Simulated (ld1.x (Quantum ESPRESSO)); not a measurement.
**Ge (Z = 32) TM: all-electron and pseudo phase curves**

- Element: germanium
- Generator: ld1.x (Quantum ESPRESSO) 7.5
- Type: norm-conserving Troullier–Martins (Kleinman–Bylander form)
- Functional: LDA (PZ)
- Relativity: scalar-relativistic
- Frozen core: [Ne] 3s2
- Valence charge: 20
- Reference configuration: 3p6 3d10 4s2 4p2
- Partial waves: 4s (bound): rc 1.20 bohr; 3p (bound): rc 0.85 bohr; 3d (bound): rc 1.15 bohr
- Local potential: the d channel
- Core correction: none

Occupied shells without a wave of their own: 4p. They enter only through the test configuration that unscreens the potential.

The phase is arctan(r·u′/u) with u = r·R(r), unwrapped; energies in Ry, scanned from -10 to 5 Ry. A pole is an energy at which the radial function vanishes at the test radius. The pseudo phase is shifted by a multiple of π to meet the all-electron one at the reference energy, and phase errors are pseudo minus all-electron; the curves can meet again beyond the range given. Levels narrower than the energy grid can be missing from the lists of poles.

```
channel  radius (bohr)  reference energy (Ry)  poles, all-electron  poles, pseudo  unbroken range about the reference energy with phases within 0.05 rad  phase error 1 Ry above the reference energy (rad)
      s           1.30                  -0.88                 none           4.99                                                            -9.2 to 0.8                                             -0.011
      p           1.30                  -8.48                -7.85          -7.84                                                              below 0.0                                             +0.003
      d           1.30                  -2.17                -1.14          -1.10                                                              below 2.6                                             +0.008
```

Note: ghost state, extra bound levels that the all-electron valence spectrum of the same l lacks: s at -236.8 eV. A true bound ghost makes a file unfit for plane-wave use. The potential misses its own reference levels by up to 0.4 eV.

Phases in the d channel:

```csv
E (Ry),all-electron,pseudo
-10.00,1.318,1.321
-9.52,1.311,1.314
-9.04,1.302,1.306
-8.56,1.293,1.297
-8.08,1.282,1.287
-7.60,1.270,1.275
-7.12,1.256,1.262
-6.64,1.240,1.246
-6.16,1.220,1.227
-5.68,1.194,1.202
-5.20,1.161,1.171
-4.72,1.116,1.127
-4.24,1.048,1.060
-3.76,0.932,0.948
-3.28,0.692,0.712
-2.80,0.075,0.094
-2.32,-0.877,-0.876
-1.84,-1.330,-1.328
-1.36,-1.518,-1.511
-0.88,-1.619,-1.609
-0.40,-1.684,-1.671
0.08,-1.733,-1.716
0.56,-1.774,-1.752
1.04,-1.810,-1.784
1.52,-1.845,-1.813
2.00,-1.880,-1.840
2.48,-1.917,-1.868
2.96,-1.957,-1.897
3.44,-2.003,-1.928
3.92,-2.057,-1.962
4.40,-2.121,-2.000
4.88,-2.202,-2.043
```

Run time: the run behind this took 3.4 s of wall time on one thread (processor not recorded).
